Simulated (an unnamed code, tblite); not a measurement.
Removing and adding an electron: BeMe(CF3) (C₂H₃BeF₃). Total charge 0; singlet. Geometry: PBE0-D4/def2-SVP. The unnamed code, gas phase; energy differences of separate SCF runs; the oxidised species was run as a doublet alone; the reduced species was run as a doublet alone.

Cartesian coordinates in Å:
```
Be -0.009 0.068 -0.016
C -0.097 1.603 -0.648
H -0.079 2.379 0.138
H -1.022 1.761 -1.231
H 0.748 1.818 -1.327
C 0.091 -1.545 0.629
F 1.248 -1.770 1.289
F 0.019 -2.487 -0.337
F -0.900 -1.826 1.503
```

The xTB rows come from tblite. HOMO above LUMO, or a gap near zero within one spin, warns that the state may not be the lowest or that an electron is smeared out.

| level | −HOMO (eV) | vertical IE (eV) | −LUMO (eV) | vertical EA (eV) | HOMO–LUMO gap (eV) | IE − EA (eV) | remarks |
| --- | --- | --- | --- | --- | --- | --- | --- |
| GFN1-xTB | 12.30 | 15.57 | 7.14 | 3.44 | 5.17 | 12.13 | – |
| PBE-D4/def2-TZVP | 7.30 | 10.63 | 1.50 | – | 5.80 | – | – |
| r2SCAN-D4/def2-TZVP | 7.63 | 10.80 | 1.11 | – | 6.52 | – | – |
| PBE0-D4/def2-TZVPD | 8.93 | – | 0.75 | -0.58 | 8.18 | – | HOMO above zero (-1 doublet) |

(1) Estimate the rows for GFN2-xTB, PBE-D4/def2-TZVPD, r2SCAN-D4/def2-TZVPD, PBE0-D4/def2-TZVP.

## Answers

(1) 
| level | −HOMO (eV) | vertical IE (eV) | −LUMO (eV) | vertical EA (eV) | HOMO–LUMO gap (eV) | IE − EA (eV) | remarks |
| --- | --- | --- | --- | --- | --- | --- | --- |
| GFN2-xTB | 11.37 | 14.70 | 6.86 | 2.06 | 4.51 | 12.64 | – |
| PBE-D4/def2-TZVPD | 7.38 | – | 1.58 | -0.47 | 5.80 | – | HOMO above zero (-1 doublet), gap within one spin near zero (-1 doublet) |
| r2SCAN-D4/def2-TZVPD | 7.67 | – | 1.16 | -0.57 | 6.52 | – | HOMO above zero (-1 doublet) |
| PBE0-D4/def2-TZVP | 8.88 | 11.17 | 0.66 | – | 8.22 | – | – |

   A HOMO above zero means that the electron is unbound at that level or that self-interaction error raises the level; the energy of removing that electron tells which. Raw xTB energy differences between charge states are shifted by several eV; the methods need an empirical correction for them. A negative affinity means that the extra electron isn't bound; its size then hangs on the basis.

Run times (inputs of 9 atoms), wall time on Arm Neoverse V2: PBE0-D4/def2-TZVP single point in the unnamed code (2 runs), 1.4 to 3.3 s each on 4 threads; PBE-D4/def2-TZVPD single point in the unnamed code (2 runs), 1.6 to 12 s each on 4 threads; r2SCAN-D4/def2-TZVPD single point in the unnamed code (2 runs), 2.9 to 28 s each on 4 threads. The hosts were shared, so the times are rough. The unnamed code was a development build.
